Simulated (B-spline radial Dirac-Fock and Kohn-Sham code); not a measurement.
Core-level shifts of polonium with charge state

Model: multi-electron Dirac-Fock with separately optimised hole states, Breit and Lamb-shift corrections added in first order. Program: a radial atomic solver. Each ion is free and in its tabulated ground configuration. Correlation and solid-state effects are left out.

Reference: Po, [Xe] 4f14 5d10 6s2 6p4, with 2p3/2 13817.4 eV, 3s 4168.9 eV, 4p1/2 866.2 eV, 4d5/2 481.2 eV, 5p1/2 141.1 eV, Kα1 (K-L3) 79284.7 eV, Kβ1 (K-M3) 89796.0 eV, Lα1 (L3-M5) 11129.1 eV. Shifts from it, in eV (a dash: the subshell is empty, belongs to an open shell averaged over j, or its hole state is left out as unreliable):

| ion | configuration | 2p3/2 | 3s | 4p1/2 | 4d5/2 | 5p1/2 | Kα1 | Kβ1 | Lα1 |
| --- | --- | --- | --- | --- | --- | --- | --- | --- | --- |
| Po⁺ | [Xe] 4f14 5d10 6s2 6p3 | +9.5 | +9.4 | +9.4 | +9.4 | – | +0.07 | +0.10 | +0.02 |
| Po²⁺ | [Xe] 4f14 5d10 6s2 6p2 | +20.0 | +20.0 | +19.9 | +19.9 | +19.6 | +0.17 | +0.24 | +0.06 |
| Po³⁺ | [Xe] 4f14 5d10 6s2 6p1 | +31.5 | +31.4 | +31.2 | +31.3 | +30.8 | +0.29 | +0.44 | +0.11 |
| Po⁴⁺ | [Xe] 4f14 5d10 6s2 | +43.8 | +43.6 | +43.4 | +43.5 | +42.7 | +0.45 | +0.68 | +0.18 |

Over this range L3 (2p3/2) moves by +43.8 eV and Kα1 by +0.4 eV: a line is a difference of two levels that shift in the same direction.

Values without a named source are computed, but for edge energies of neutral atoms, which are taken from tables.
